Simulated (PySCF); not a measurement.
All of these have the formula C5H7N3O. Level of theory: TDDFT B3LYP/def2-SVPD, vertical, gas phase, core orbitals frozen in the response (PySCF 2.14.0, density-fitted response routines). Geometries: GFN2-xTB; one conformer of each isolated species. Triplets are in the Tamm–Dancoff approximation. 'Strongest' means the level of largest summed f among the lowest 8 singlets; it needn't be the same kind of state in each.

Question: Rank by computed lowest singlet excitation energy, lowest first.
A. `COc1cc(C)nnn1`
B. `CC(=O)c1cn(C)nn1`
C. `CC(=O)n1cc(C)nn1`
D. `CC1=NN=C(C=O)N1C`

Answer: A (3.33 eV), D (3.74 eV), B (3.96 eV), C (4.33 eV).

```json
{"SMILES": "COc1cc(C)nnn1", "S1 (eV)": "3.33", "LUMO (eV)": "-1.90", "α (au)": "84.7", "gap (eV)": "4.64", "f (strongest)": "0.03", "f (S1)": "0.004", "S1 mainly": "H→L (100%)"}
{"SMILES": "Cc1nnc(C=O)n1C", "S1 (eV)": "3.74", "LUMO (eV)": "-2.25", "α (au)": "84.5", "gap (eV)": "5.00", "f (strongest)": "0.35", "f (S1)": "0.001", "S1 mainly": "H→L (62%)"}
{"SMILES": "CC(=O)c1cn(C)nn1", "S1 (eV)": "3.96", "LUMO (eV)": "-1.65", "α (au)": "83.8", "gap (eV)": "5.55", "f (strongest)": "0.24", "f (S1)": "0.000", "S1 mainly": "H→L (97%)"}
{"SMILES": "CC(=O)n1cc(C)nn1", "S1 (eV)": "4.33", "LUMO (eV)": "-2.07", "α (au)": "83.2", "gap (eV)": "5.51", "f (strongest)": "0.19", "f (S1)": "0.003", "S1 mainly": "H-1→L (94%)"}
```

H and L stand for HOMO and LUMO.

- `COc1cc(C)nnn1`: Löwdin shares by element: HOMO nitrogen 85%, carbon 5% or more; LUMO nitrogen 41% or more, carbon 33% or more (atoms not listed hold the other 26%).
- `Cc1nnc(C=O)n1C`: Löwdin shares by element: HOMO nitrogen 76% or more, carbon 16% or more; LUMO carbon 35% or more, oxygen 25%, nitrogen 14% or more (atoms not listed hold the other 25%).
- `CC(=O)c1cn(C)nn1`: Löwdin shares by element: HOMO oxygen 64%, carbon 29% or more; LUMO carbon 51% or more, oxygen 22% (atoms not listed hold the other 26%).
- `CC(=O)n1cc(C)nn1`: Löwdin shares by element: HOMO carbon 52% or more, nitrogen 27% or more (atoms not listed hold the other 21%); LUMO nitrogen 27% or more, carbon 20% or more, oxygen 20% (atoms not listed hold the other 32%).

Time and hardware: 4 timed runs behind this (TDDFT B3LYP/def2-SVPD; inputs of 16 atoms) needed 45 s to 1.9 min of wall time each, on one thread of Arm Neoverse V1 (where recorded). Some hosts were shared, so the times are rough.
